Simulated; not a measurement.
Relaxed structures of C$_{2}$H$_{2}$BS (charge -1), singlet (PBE0-D4/def2-TZVPD; forces vanish, vibrations not checked; lower isomers may exist, and structures with a doubtful reference or unclear bonds are left out; Å). Computed with an electronic-structure code (basis: def2-TZVPPD); correlated methods freeze the cores.

(1) Rank them by CCSD(T) energy, lowest first, and give each one's height above the lowest. Links in brackets join atoms within 1.22 times the sum of their covalent radii (1.1 for two metals). (An estimate is asked for; the value comes from the calculation.)
A.
C₂H₂BS ([CH]1[B]2[CH][S]12), total charge -1
```
6
angstrom
B 0.0553 0.3866 -0.6401
C 1.2257 -0.4220 -0.4170
S -0.1681 -0.8946 0.8439
C -1.3211 0.2083 -0.2562
H 2.1331 -0.1414 0.1066
H -1.9249 0.8629 0.3629
```
B.
C₂H₂BS ([BH]1[C]2[CH][S]12), total charge -1
```
6
angstrom
B -1.1263 0.5104 0.0683
C 1.1932 -0.5372 -0.5046
S -0.0549 -0.9486 0.9024
C 0.1317 0.3649 -0.5131
H 2.0963 -0.1414 -0.0088
H -2.2764 0.7914 0.0931
```
C.
C₂H₂BS ([SH][B]1[C][CH]1), total charge -1
```
6
angstrom
B 0.1163 -0.3816 -0.0222
C -1.2547 -1.0408 0.0050
S 1.8977 -0.6399 -0.1683
C -1.1197 0.3255 0.1316
H 2.3685 0.6223 -0.0746
H -1.7776 1.1857 0.2614
```

T1 diagnostic: at most 0.021.

Answers

(1) The calculation gives: C (0.00 kcal/mol), B (38.72 kcal/mol), A (40.79 kcal/mol). Heights count from the lowest.

For scale, one of the runs: CCSD(T)/def2-TZVPPD, 196 basis functions, launched by `dft run in.yaml --threads 2 --pin off --events-out ev --progress --plain --max-ram 4352MiB`. The run took 41 s on 2 CPU threads of an Intel Xeon Platinum 8559C (shared host), with 2.3 GiB of host memory at its peak.
